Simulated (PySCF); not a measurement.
Polarisability and C₆ of Po⁺ (polonium, charge +1)

[Xe] 4f14 5d10 6s2 6p3, high-spin 4S determinant. All numbers are calculated (PySCF 2.14, scalar relativity by spin-free X2C-1e, in aug-cc-pwCVTZ-DK3 (11s10p8d5f1g, 125 functions)). Coupled (time-dependent) response in atomic units; α is the mean over directions.

| method | mean α (bohr³) | C₆ (like pair) | S(−4) |
| --- | --- | --- | --- |
| PBE0 | 25.34 | 245.9 | 132.7 |

S(−4) is the Cauchy moment in α(ω) = α(0) + S(−4) ω² + …

α(iu) at PBE0:

```json
{"u (hartree)": "0", "α(iu) (bohr³)": "25.34"}
{"u (hartree)": "0.0500", "α(iu) (bohr³)": "25.01"}
{"u (hartree)": "0.100", "α(iu) (bohr³)": "24.09"}
{"u (hartree)": "0.200", "α(iu) (bohr³)": "21.13"}
{"u (hartree)": "0.300", "α(iu) (bohr³)": "17.77"}
{"u (hartree)": "0.500", "α(iu) (bohr³)": "12.31"}
{"u (hartree)": "0.750", "α(iu) (bohr³)": "8.238"}
{"u (hartree)": "1.00", "α(iu) (bohr³)": "5.972"}
{"u (hartree)": "1.50", "α(iu) (bohr³)": "3.700"}
{"u (hartree)": "2.00", "α(iu) (bohr³)": "2.595"}
{"u (hartree)": "3.00", "α(iu) (bohr³)": "1.518"}
{"u (hartree)": "5.00", "α(iu) (bohr³)": "0.7083"}
```

A single London oscillator, α(iu) = α/(1 + u²/ω²), gives C₆ = (3/4) ω α². Matching the computed C₆ needs ω = 4 × 245.9 / (3 × 25.34²) = 0.511 hartree.

For an ion, C₆ is the dispersion term alone; charge-induced terms of lower order in 1/R come first.

Spin-orbit coupling, which splits the p, d and f shells strongly at this Z, is absent. Spin-orbit coupling is strong in this species (close to jj coupling), so the high-spin LS determinant is a model state, not a physical level.
